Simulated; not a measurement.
Reaction (formal exchange of groups at a C–B bond): `FCB(Cl)O[SiH3]` + `F[CH2][GeH3]` → `FC[CH](F)[GeH3]` + `[SiH3]OBCl`

Isolated molecules relaxed with PBE0-D4/def2-TZVP; ΔE leaves out vibrations. CBS: MP2 limit from def2 TZ/QZ plus the TZ coupled-cluster correction, frozen cores. This one scheme is used for every species. DFT in def2-TZVPP. B3LYP here is the variant with VWN-RPA as its local correlation; programs differ in this. For Ge outer-core shells are correlated without core-valence functions, which leaves a few kJ/mol of doubt a bond. Scalar relativity is left out up to krypton. One conformer a species, not always the lowest.

| level | ΔE (kJ/mol) | difference from CCSD(T)/CBS |
| --- | --- | --- |
| B3LYP-D4 | 19.3 | 5.0 |
| ωB97X-V | 15.6 | 1.3 |
| B2PLYP | 17.1 | 2.8 |
| PBE | 17.9 | 3.6 |
| r2SCAN | 17.1 | 2.8 |
| PBE0 | 18.6 | 4.3 |
| B3LYP | 19.4 | 5.1 |
| HF/def2-TZVPP | 18.4 | 4.1 |
| MP2/def2-TZVPP | 13.9 | -0.4 |
| SCS-MP2/def2-TZVPP | 14.1 | -0.2 |
| CCSD/def2-TZVPP | 15.8 | 1.5 |
| CCSD(T)/def2-TZVPP | 14.6 | 0.3 |
| HF/def2-QZVPP | 18.6 | 4.3 |
| MP2/def2-QZVPP | 13.7 | -0.6 |
| HF/CBS(def2) | 18.6 | 4.3 |
| CCSD/CBS(def2) | 15.4 | 1.1 |
| CCSD(T)/CBS | 14.3 | 0 |

Largest T1 diagnostic among the species: 0.012.

In def2-TZVPP, CCSD(T) changes the Hartree–Fock value by −3.8 kJ/mol (the triples alone add −1.2 kJ/mol) and MP2 changes it by −4.5 kJ/mol.

CCSD(T)/CBS has its own doubt, a few kJ/mol and more with outer-core shells, so smaller differences from it don't rank the levels.

Wall-clock times of runs on species here (8 to 11 atoms): PBE0-D4/def2-TZVPP single point (4 runs), 2.6 to 4.2 s each on 2 to 4 threads; CCSD(T)/def2-TZVPP single point (4 runs), 11 s to 5.4 min each on 2 to 4 threads, plus one NVIDIA H100 GPU for one of the runs. They ran on Arm Neoverse V1 or Arm Neoverse V2 (where recorded). Some hosts and some GPUs were shared, so the times are rough. The program was a development build.
